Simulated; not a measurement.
Computed with an electronic-structure code on PBE0-D4/def2-TZVP structures; ΔE is electronic, products minus reactants. CCSD(T)/CBS adds triple-zeta CCSD(T) − MP2 to the extrapolated MP2 energy (def2 sets, frozen cores). This one scheme is used for every species. DFT in def2-TZVPP. B3LYP here is the variant with VWN-RPA as its local correlation; programs differ in this. For Se outer-core shells are correlated without core-valence functions, which leaves a few kJ/mol of doubt a bond. Scalar relativity is left out up to krypton. One conformer a species, not always the lowest.

`N=C=C([SiH3])[SeH]` + CH₄ → `CC([SeH])=C=N` + SiH₄  (formal exchange of groups at a C–Si bond)

`N=C=C([SiH3])[SeH]`:

Cartesian coordinates in Å:
```
N 0.822 -1.647 1.801
C 0.292 -0.824 1.085
C -0.352 -0.045 0.254
Si 0.126 0.172 -1.519
Se -1.929 0.824 0.926
H 1.601 -1.355 2.383
H -0.973 -0.295 -2.402
H 1.364 -0.604 -1.794
H 0.371 1.613 -1.792
H -1.323 2.160 1.057
```

CH₄:

Z-matrix (Å, degrees):
```
C
H 1 1.090
H 1 1.090 2 109.5
H 1 1.090 2 109.5 3 -120.0
H 1 1.090 2 109.5 3 120.0
```

`CC([SeH])=C=N`:

Cartesian coordinates in Å:
```
C 0.068 1.367 0.109
C 0.261 -0.094 -0.144
Se 1.020 -0.709 -1.787
C -0.014 -1.037 0.720
N -0.143 -1.900 1.571
H 1.011 1.905 -0.010
H -0.306 1.542 1.120
H -0.647 1.795 -0.600
H -0.193 -0.523 -2.605
H -1.056 -2.347 1.627
```

SiH₄:

Cartesian coordinates in Å:
```
Si 0.000 0.000 0.000
H 0.322 1.437 0.187
H 1.035 -0.829 0.667
H -0.029 -0.317 -1.450
H -1.328 -0.291 0.597
```

```json
{"level": "PBE-D4", "ΔE (kJ/mol)": "64.0", "difference from CCSD(T)/CBS": "-2.0"}
{"level": "r2SCAN-D4", "ΔE (kJ/mol)": "68.6", "difference from CCSD(T)/CBS": "2.6"}
{"level": "PBE0-D4", "ΔE (kJ/mol)": "64.8", "difference from CCSD(T)/CBS": "-1.2"}
{"level": "B3LYP-D4", "ΔE (kJ/mol)": "66.5", "difference from CCSD(T)/CBS": "0.5"}
{"level": "ωB97X-V", "ΔE (kJ/mol)": "62.2", "difference from CCSD(T)/CBS": "-3.8"}
{"level": "ωB97M-V", "ΔE (kJ/mol)": "65.5", "difference from CCSD(T)/CBS": "-0.5"}
{"level": "B2PLYP", "ΔE (kJ/mol)": "65.7", "difference from CCSD(T)/CBS": "-0.3"}
{"level": "PBE", "ΔE (kJ/mol)": "61.9", "difference from CCSD(T)/CBS": "-4.1"}
{"level": "r2SCAN", "ΔE (kJ/mol)": "68.1", "difference from CCSD(T)/CBS": "2.1"}
{"level": "PBE0", "ΔE (kJ/mol)": "62.7", "difference from CCSD(T)/CBS": "-3.3"}
{"level": "B3LYP", "ΔE (kJ/mol)": "62.9", "difference from CCSD(T)/CBS": "-3.1"}
{"level": "HF/def2-TZVPP", "ΔE (kJ/mol)": "62.2", "difference from CCSD(T)/CBS": "-3.8"}
{"level": "MP2/def2-TZVPP", "ΔE (kJ/mol)": "68.9", "difference from CCSD(T)/CBS": "2.9"}
{"level": "SCS-MP2/def2-TZVPP", "ΔE (kJ/mol)": "65.0", "difference from CCSD(T)/CBS": "-1.0"}
{"level": "CCSD/def2-TZVPP", "ΔE (kJ/mol)": "61.9", "difference from CCSD(T)/CBS": "-4.1"}
{"level": "CCSD(T)/def2-TZVPP", "ΔE (kJ/mol)": "63.1", "difference from CCSD(T)/CBS": "-2.9"}
{"level": "HF/def2-QZVPP", "ΔE (kJ/mol)": "62.5", "difference from CCSD(T)/CBS": "-3.5"}
{"level": "MP2/def2-QZVPP", "ΔE (kJ/mol)": "70.6", "difference from CCSD(T)/CBS": "4.6"}
{"level": "SCS-MP2/def2-QZVPP", "ΔE (kJ/mol)": "66.7", "difference from CCSD(T)/CBS": "0.7"}
{"level": "HF/CBS(def2)", "ΔE (kJ/mol)": "62.6", "difference from CCSD(T)/CBS": "-3.4"}
{"level": "MP2/CBS(def2)", "ΔE (kJ/mol)": "71.7", "difference from CCSD(T)/CBS": "5.7"}
{"level": "CCSD/CBS(def2)", "ΔE (kJ/mol)": "64.7", "difference from CCSD(T)/CBS": "-1.3"}
{"level": "CCSD(T)/CBS", "ΔE (kJ/mol)": "66.0", "difference from CCSD(T)/CBS": "0"}
```

Largest T1 diagnostic among the species: 0.013.

The D4 term adds +3.6 kJ/mol with B3LYP and +2.0 kJ/mol with PBE0; it sums over pairs of atoms, weighted by their polarisabilities, and B3LYP, whose exchange is more repulsive, gets the larger term.

CCSD(T)/CBS has its own doubt, a few kJ/mol and more with outer-core shells, so smaller differences from it don't rank the levels.

Wall times of runs on species here (5 to 10 atoms): PBE-D4/def2-TZVPP single point (4 runs), 0.3 to 3 s each on 2 to 4 threads; B3LYP-D4/def2-TZVPP single point (4 runs), 0.4 to 6.5 s each on 2 to 4 threads; B97M-V/def2-TZVPP single point (3 runs), 1 to 11 s each on 2 to 4 threads; CCSD(T)/def2-QZVPP single point (2 runs), 4.8 to 12 s each on 2 threads; PBE0-D4/def2-TZVP relaxation (4 runs), 0.85 to 58 s each on 2 to 4 threads; CCSD(T)/def2-TZVPP single point (4 runs), 0.55 s to 4 min each on 2 to 4 threads. They ran on Arm Neoverse V1 or Intel Xeon 6975P-C (where recorded). Some hosts were shared, and the program was a development build.
